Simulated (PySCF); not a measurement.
H3B3O3, triplet, geometry from GFN2-xTB (a higher spin typed on purpose: for a closed-shell molecule this is an excited state); MP2/STO-3G (PySCF).

A correct input:

Here is a job for PySCF.
```python
from pyscf import gto, scf, mp

mol = gto.M(
    atom='''
B 
O  1 1.516125
B  2 1.315022 1 116.350903
O  3 1.348715 2 127.805106 1 -5.150020
B  4 1.431220 3 117.619025 2 -6.931252
O  5 1.307253 4 114.038898 3 10.518626
H  1 1.209075 6 113.369147 5 -124.746707
H  3 1.189708 2 115.653952 1 173.522720
H  5 1.166893 6 126.943910 1 -179.603615
''',
    basis='sto-3g',
    charge=0,
    spin=2,
    verbose=3,
)

mf = scf.UHF(mol)
mf.kernel()

pt = mp.MP2(mf)
pt.kernel()
print('E(MP2) = %.10f' % pt.e_tot)
```

It converges to -296.74918 Eh.

Edit:
```diff
     charge=0,
-    spin=2,
+    spin=3,
 )
```

### Question
What happens when this is run?

### Answer
spin was given the multiplicity 2S+1, but PySCF reads 2S. The run stops with an error: `RuntimeError: Electron number 42 and spin 3 are not consistent`.

Edit:
```diff
 mf = scf.UHF(mol)
-mf.kernel()
```

### Question
What happens when this is run?

### Answer
The SCF wasn't run ahead of the correlated step. The program accepts it and gives the same energy as the correct input, -296.74918 Eh, so here the slip does no harm.

Edit:
```diff
     charge=0,
-    spin=2,
 )
```

### Question
What does the program do after this edit?

### Answer
spin was left out for an open shell. The run ends without an error, but with the wrong result: -296.92026 Eh against -296.74918 Eh for the correct input (-107.4 kcal/mol). Signs: electrons (alpha, beta) 21, 21 in place of 22, 20; <S^2> 0.00 in place of 2.03; MP2 correlation energy -0.2577 Eh in place of -0.2542 Eh.

Edit:
```diff
 mf = scf.UHF(mol)
-mf.kernel()
+mf.kernel
+print('E =', mf.e_tot)
```

### Question
What happens when this is run?

### Answer
mf.kernel was named but not called. The script prints E = 0, as no SCF has run by then; the correlated step runs the SCF itself and ends at -296.74918 Eh, so the printed SCF energy alone is wrong.
